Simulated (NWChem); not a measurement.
Molecule: AlNH$_{3}$Cl$_{2}$F; SMILES of its parts N.[F][Al]([Cl])[Cl]

```xyz
8

Al     0.1892     0.2308     0.0163
F      1.3312     1.4291     0.2608
Cl    -0.6653     0.1366    -1.9185
Cl    -1.0613    -0.2173     1.6649
N      1.4215    -1.3570    -0.0043
H      1.1907    -2.0142     0.7435
H      1.3720    -1.8523    -0.8969
H      2.3840    -1.0405     0.1333
```
Atoms are numbered in this order, from 1.

Computed with NWChem. Pople sets run with spherical d functions. Coordinates come from a PBE0/def2-SVP optimisation. B3LYP is NWChem's, with the RPA form of VWN correlation. GIAO values for the isolated, static molecule; σ is the absolute isotropic shielding, δ = σ(reference) − σ with the isolated reference molecule computed at the same levels (19F: trichlorofluoromethane, 1H: tetramethylsilane, 15N: ammonia).

**Question.** What does the run give for B3LYP/6-311G**? Quantities: σ Al1 (ppm); δ F2 (ppm); σ Cl3 (ppm); δ N5 (ppm); δ H6 (rotor mean) (ppm).

**Answer.** 
```yaml
"σ Al1 (ppm)": 467.1
"δ F2 (ppm)": -153.8
"σ Cl3 (ppm)": 964.3
"δ N5 (ppm)": 44.7
"δ H6 (rotor mean) (ppm)": 2.02
```
